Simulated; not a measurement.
Reaction (formal exchange of groups at the Si–C bond): `C[Si](O)(O)F` + `C=C[SiH3]` → `C=C[SiH2][Si](O)(O)F` + CH₄

Calculated with an electronic-structure code (gas phase, PBE0-D4/def2-TZVP geometries, no zero-point term in ΔE). CBS: MP2 limit from def2 TZ/QZ plus the TZ coupled-cluster correction, frozen cores. This one scheme is used for every species. DFT in def2-TZVPP. One conformer a species, not always the lowest.

```json
{"species": "`C[Si](O)(O)F`", "PBE energy (Eh)": "-580.77408"}
{"species": "`C=C[SiH3]`", "PBE energy (Eh)": "-369.04843"}
{"species": "`C=C[SiH2][Si](O)(O)F`", "PBE energy (Eh)": "-909.35577"}
{"species": "CH₄", "PBE energy (Eh)": "-40.46430"}
```

Q: Work out ΔE.

A: ΔE = (-909.35577) + (-40.46430) − (-580.77408) − (-369.04843) = 0.00244 Eh = +6.4 kJ/mol. CCSD(T)/CBS gives +17.6 kJ/mol.

Largest T1 diagnostic among the species: 0.013.

The D4 term adds −8.2 kJ/mol with B3LYP and −5.1 kJ/mol with PBE0; it sums over pairs of atoms, weighted by their polarisabilities, and B3LYP, whose exchange is more repulsive, gets the larger term. In def2-TZVPP, CCSD(T) changes the Hartree–Fock value by −14.4 kJ/mol (the triples alone add −3.0 kJ/mol) and MP2 changes it by −10.9 kJ/mol. From PBE to PBE0 (25 % exact exchange), in def2-TZVPP and without D4, ΔE moves by +6.7 kJ/mol.

B3LYP here is the variant with VWN-RPA as its local correlation; programs differ in this.

Wall-clock times of runs on species here (5 to 14 atoms): PBE0-D4/def2-TZVPP single point (4 runs), 0.25 to 6.5 s each on 2 threads, plus one NVIDIA H100 GPU for one of the runs; PBE0-D4/def2-TZVP vibrational analysis (3 runs), 1.7 s to 1.8 min each on 2 threads, plus one NVIDIA H100 GPU for one of the runs. The processor was AMD EPYC 7R13 (where recorded). Some hosts and some GPUs were shared with other jobs. The program was a development build.
